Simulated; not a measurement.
Complexes of Cu with 10 d electrons: PBE-D4/def2-TZVP single points on relaxed structures, gas phase. Binding counts from free atoms in the multiplicity of their measured ground term, without zero-point energy. Names give formal oxidation states. A dash marks a value that wasn't run or was left out as unsound. The structures are stationary points that may keep the symmetry of their start. Remarks come from the PBE and PBE0 runs and from stability tests at other levels; not every state was tested. HOMO above LUMO (over both spins in singlets and doublets, within one spin in higher multiplets; at PBE or PBE0), or a gap under 0.15 eV within one spin, warns that the state may not be the lowest or that an electron is smeared out.

```tsv
species	atoms	state	geometry	HOMO (eV)	LUMO (eV)	gap (eV)	vertical IE (eV)	vertical triplet (eV)	binding per atom (eV)	point group (within 0.1 Å)	remarks
Cu(CO)Br (CuCBrO)	4	singlet	PBE0-D4/def2-SVP	-6.40	-3.48	2.92	9.69	4.10	4.28	C∞v	gap within one spin near zero at PBE or PBE0 (+1 doublet), gap within one spin near zero at PBE or PBE0 (triplet)
Cu(IH)(CF3) (C4H4CuF3N2)	14	singlet	PBE-D4/def2-SVP	-4.84	-1.83	3.01	7.93	3.90	4.53	–	gap within one spin near zero at PBE or PBE0 (+1 doublet), gap within one spin near zero at PBE or PBE0 (triplet)
Cu(THT)(NH2) (C4H10CuNS)	17	singlet	PBE0-D4/def2-SVP	-3.91	-1.15	2.76	7.11	3.56	3.95	–	–
Cu(PH3)(SH) (CuPH4S)	7	singlet	PBE-D4/def2-TZVP	-4.76	-1.74	3.03	7.93	4.05	2.70	–	–
Cu(NH3)(CN) (CH3CuN2)	7	singlet	r2SCAN-D4/def2-SVP	-5.80	-1.84	3.96	9.29	4.81	3.97	C3v	–
Cu(P(NMe2)3)(SMe) (C7H21CuN3PS)	34	singlet	r2SCAN-D4/def2-SVP	-4.00	-1.11	2.90	–	–	3.93	–	gap within one spin near zero at PBE or PBE0 (+1 doublet), gap within one spin near zero at PBE or PBE0 (triplet)
Cu(CO)(OH) (CHCuO2)	5	singlet	PBE0-D4/def2-TZVP	-5.85	-3.06	2.79	9.51	3.87	4.38	–	–
Cu(acnac)(AsMe3) (C8H17AsCuNO)	29	singlet	PBE-D4/def2-SVP	-3.91	-1.23	2.68	–	–	4.20	–	gap within one spin near zero at PBE or PBE0 (+1 doublet), gap within one spin near zero at PBE or PBE0 (triplet)
Cu(CO)(NH2) (CH2CuNO)	6	singlet	B3LYP-D4/def2-SVP	-4.82	-2.87	1.95	8.13	3.06	4.10	Cs	–
```

The gap (eV) runs from 1.95 (Cu(CO)(NH2)) to 3.96 (Cu(NH3)(CN)). The vertical IE (eV) runs from 7.11 (Cu(THT)(NH2)) to 9.69 (Cu(CO)Br). The vertical triplet (eV) runs from 3.06 (Cu(CO)(NH2)) to 4.81 (Cu(NH3)(CN)).

Time and hardware: 41 of the runs behind this (inputs of 4 to 34 atoms) needed 0.85 s to 2.6 min of wall time each (median 6.5 s), on 4 to 6 threads of various Arm Neoverse and Intel Xeon processors. For example: PBE0-D4/def2-TZVP single point (7 runs, 4 to 17 atoms), 1.3 to 21 s each on 4 threads; PBE0-D4/def2-SVP single point (2 runs, 29 to 34 atoms), 12 to 15 s each on 4 to 6 threads; PBE0-D4/def2-TZVP relaxation (5 atoms), 23 s on 4 threads; PBE-D4/def2-SVP relaxation (2 runs, 14 to 29 atoms), 15 s to 2.6 min each on 4 threads. This isn't a like-for-like benchmark. The hosts were shared with other jobs. The program was a development build.
